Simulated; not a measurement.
Ideal-gas functions of GaH$_{3}$S$_{2}$Si, SMILES `[SiH2]1S[S][GaH]1` at 600 K and 1 bar, from a frequency run at PBE0-D4/def2-TZVP.

Molar mass 164.97 g/mol, point group Cs (symmetry number 1), electronic degeneracy 1, moments of inertia 163.43, 245.97, 403.589 u Å². Harmonic wavenumbers (cm⁻¹, unscaled): 46, 222, 348, 351, 395, 464, 480, 503, 531, 606, 729, 937, 2003, 2200, 2210.

Use S(trans) = R[1.5 ln M + 2.5 ln T − 1.1517]; rotational temperatures θ = 24.2544 K / I; S(rot) = R[ln(√π/σ · √(T³/θAθBθC)) + 1.5]; for each mode x = 1.438777 ν̃/T, S = R[x/(eˣ − 1) − ln(1 − e⁻ˣ)] and H = RT x/(eˣ − 1); 1 cm⁻¹ = 0.0119627 kJ/mol; R = 8.31446 J/(mol·K).

Task: By hand: the entropy, in J/(mol·K).

Result: Translation 187.1. Rotation: θ = 0.1484, 0.0986, 0.0601 K, giving 126.3. Vibration, mode by mode: 26.65, 13.65, 10.06, 9.99, 9.07, 7.84, 7.59, 7.24, 6.85, 5.90, 4.65, 3.14, 0.40, 0.27, 0.26, in all 113.6. Electronic 0.0. Sum 427.0 J/(mol·K).

Task: By hand: H − E and G − E in kJ/mol, counted from the electronic energy.

Result: Zero-point energy ½ × 12025 × 0.0119627 = 71.9; thermal vibration 34.1; translation, rotation and pV give 4 RT = 20.0. H − E = 126.0 kJ/mol, and G − E = 126.0 − 600 × 427.0/1000 = -130.2 kJ/mol.

Vibration gives 27 % of the entropy, 26.6 J/(mol·K) of it from the mode under 150 cm⁻¹: soft modes count most, and the harmonic formula is weakest for them.

Wall times of runs on this molecule (7 atoms): PBE0-D4/def2-TZVP relaxation, 50 s; PBE0-D4/def2-TZVP vibrational analysis, 81 s. They ran on 4 threads of Arm Neoverse V2. The hosts were shared with other jobs. The program was a development build.
